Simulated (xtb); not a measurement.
BrZn, doublet, at a GFN2-xTB geometry of the parent state (such geometries of metal compounds can be far from the true shape) (a state made from the parent by changing its charge; the spin is typed, not shown lowest).

Here is a job for xtb.
```
$ xtb mol.xyz --gfn 0 --chrg 0 --uhf 1 --json

# file mol.xyz
2

Zn    -0.00000000    -0.00000000    -1.16683428
Br     0.00000000     0.00000000     1.00014367
```

**Question.** What partial charges in atom order does GFN0-xTB (xtb) give?

**Answer.** Zn1 -0.08, Br2 0.08

**Question.** What is the computed total energy (GFN0-xTB)?

**Answer.** -4.4579 Eh
